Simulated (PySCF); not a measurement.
# Steps of a relaxation of Ho(CH3)3

Ho(CH3)3 (singlet in the valence; each metal's 4f electrons, 10 of them, lie in its core potential, out of spins and levels). PySCF 2.14.0, RKS PBE0, Ho lcecp-1-SVP with ECP56, C def2-SVP, H def2-SVP; non-relativistic Hamiltonian with scalar-relativistic core potentials where named; density fitting; no spin-orbit coupling. Origin of the start: displaced along the imaginary mode. Columns: position (Å) and force (eV/Å). Energies are counted from the last step; some of the 24 steps are shown. Forces carry noise of the integration grid, about 0.01 to 0.03 eV/Å.

Run from Python with OMP_NUM_THREADS=2. Where DIIS fails, smearing, a level shift and second-order steps follow.
It took 3.9 min on 2 threads of Arm Neoverse V1, on a shared host, from the converged density of the start.

```xyz
13
step 0  E = 0.129 eV
Ho    0.0000    0.0000   -0.0181     0.00    0.00   -0.06
C     2.3787   -0.0125    0.0663     0.40    0.01    0.02
H     2.8202    0.3522   -0.9025    -0.14   -0.16    0.42
H     2.7973    0.6723    0.8528    -0.14   -0.30   -0.34
H     2.8329   -1.0226    0.2500    -0.16    0.45   -0.08
C    -1.1786    2.0663    0.0663    -0.20    0.34    0.02
H    -1.7151    2.2663   -0.9025     0.21   -0.05    0.42
H    -1.9808    2.0864    0.8528     0.32    0.03   -0.34
H    -0.5309    2.9647    0.2500    -0.31   -0.36   -0.08
C    -1.2002   -2.0538    0.0663    -0.19   -0.34    0.02
H    -1.1051   -2.6184   -0.9025    -0.06    0.20    0.42
H    -0.8165   -2.7587    0.8528    -0.19    0.27   -0.34
H    -2.3020   -1.9421    0.2500     0.47   -0.09   -0.08
```

```xyz
13
step 8  E = 0.061 eV
Ho    0.0000    0.0000   -0.5093     0.00    0.00    0.28
C     2.3374   -0.0100    0.0488    -0.05    0.04   -0.13
H     2.9511    0.2984   -0.8349    -0.14   -0.05    0.21
H     2.6146    0.7012    0.8578    -0.09   -0.07   -0.13
H     2.7466   -0.9956    0.3585    -0.11    0.09   -0.04
C    -1.1601    2.0293    0.0488    -0.01   -0.06   -0.13
H    -1.7339    2.4065   -0.8349     0.11   -0.10    0.21
H    -1.9146    1.9137    0.8578     0.10   -0.04   -0.13
H    -0.5111    2.8764    0.3585    -0.02   -0.14   -0.04
C    -1.1774   -2.0193    0.0488     0.06    0.02   -0.13
H    -1.2172   -2.7049   -0.8349     0.03    0.15    0.21
H    -0.7000   -2.6149    0.8578    -0.01    0.11   -0.13
H    -2.2355   -1.8808    0.3585     0.13    0.05   -0.04
```

```xyz
13
step 15  E = 0.009 eV
Ho    0.0000    0.0000   -0.6765     0.00    0.00   -0.01
C     2.2457   -0.0134    0.0322     0.12    0.04   -0.04
H     2.9328    0.2998   -0.7871    -0.06   -0.03    0.11
H     2.4226    0.7037    0.8609    -0.01   -0.06   -0.07
H     2.6157   -0.9988    0.3800    -0.04    0.06    0.00
C    -1.1112    1.9515    0.0322    -0.10    0.09   -0.04
H    -1.7261    2.3900   -0.7871     0.05   -0.04    0.11
H    -1.8207    1.7462    0.8609     0.06    0.02   -0.07
H    -0.4428    2.7647    0.3800    -0.03   -0.07    0.00
C    -1.1344   -1.9381    0.0322    -0.03   -0.12   -0.04
H    -1.2068   -2.6898   -0.7871     0.01    0.06    0.11
H    -0.6019   -2.4499    0.8609    -0.04    0.04   -0.07
H    -2.1729   -1.7658    0.3800     0.07    0.01    0.00
```

Question: Where does the relaxation end?

Answer: It converges at step 23 in C3:
```xyz
13
step 23  E = 0
Ho    0.0000    0.0000   -0.8005
C     2.2105   -0.0030    0.0073
H     2.9839    0.2978   -0.7272
H     2.3066    0.7054    0.8535
H     2.5159   -0.9947    0.3936
C    -1.1026    1.9158    0.0073
H    -1.7499    2.4352   -0.7272
H    -1.7642    1.6448    0.8535
H    -0.3965    2.6761    0.3936
C    -1.1079   -1.9128    0.0073
H    -1.2340   -2.7331   -0.7272
H    -0.5424   -2.3502    0.8535
H    -2.1193   -1.6815    0.3936
```

Question: How did the contacts change?

Answer: 
| contact | start (Å) | end (Å) |
| --- | --- | --- |
| Ho1–C2 (CH3) | 2.380 | 2.353 |
| Ho1–C6 (CH3) | 2.380 | 2.353 |
| Ho1–C10 (CH3) | 2.380 | 2.353 |


No frequency check is given that shows the relaxed geometry to be a minimum, and it was reached by following one of several unstable modes of a saddle point. An lcecp potential fixes the number of 4f electrons, so in runs with it no electron can move into or out of that shell.
